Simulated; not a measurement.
CH2OS, SMILES `O=CS` (charge 0, multiplicity 1).

Z-matrix (Å, degrees):
```
C
O 1 1.1940
H 1 1.1055 2 123.49
S 1 1.7672 3 110.44 2 -180.00
H 4 1.3445 1 94.68 3 179.99
```
Charge 0, spin multiplicity 1.

Frozen-core energies in 6-31g from the program at a geometry from PBE0-D3(BJ)/def2-TZVP; the HF reference has <S^2> = 0.00 and the T1 diagnostic is 0.017.

```
level  energy (Ha)
-----  -----------
HF      -511.28846
MP2     -511.56203
CCSD    -511.57659
```

### Question
Estimate the energies of CCSD(T), CCSDT(Q) and CCSDTQ, and give each level's difference from CCSDTQ.

### Answer

```
level     energy (Ha)  difference from CCSDTQ (mHa)
--------  -----------  ----------------------------
MP2        -511.56203                         24.90
CCSD       -511.57659                         10.34
CCSD(T)    -511.58537                          1.56
CCSDT(Q)   -511.58707                         -0.13
CCSDTQ     -511.58694                          0.00
```
